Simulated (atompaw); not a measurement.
## Pseudopotential generation for Ga (Z = 31): PAW (atompaw), PBE, scalar-relativistic.

Ga, PAW, made with atompaw 4.2.0.5 (PBE, scalar-relativistic). Core [Ar] 3d10, reference 4s2 4p0 (charge +1). Waves: 4s (bound): rc 2.00 bohr; 4s channel at -0.9 Ry: rc 2.00 bohr; 4p (bound, empty): rc 1.80 bohr; 4p channel at 0.05 Ry: rc 2.00 bohr; 4d channel at 0.3 Ry: rc 2.00 bohr; 4d channel at 2 Ry: rc 2.00 bohr. Local part: troulliermartins scheme with l = 3 at 0 Ry, radius 1.95 bohr. Core correction: smooth core density matched at 1.70 bohr. Augmentation charge: sinc compensation charge, radius 1.85 bohr; PAW radius 2.00 bohr; waves and projectors: custom polynom2 7 10 vanderbiltortho.

All-electron outer shells of the reference configuration (PBE, scalar-relativistic, ld1.x):

```tsv
shell	level (eV)	outermost node (bohr)	outermost maximum (bohr)
4s	-16.33	0.80	1.85
4p	-9.07	0.87	2.32
```

Task: Does this generation succeed?

Result: No. atompaw 4.2.0.5 stopped with "atompaw: The overlap operator has at least one negative eigenvalue!": the overlap operator built from these waves and projectors is not positive definite.

Time and hardware: the atompaw run behind this lasted 5.2 s of wall time on one thread (processor not recorded).
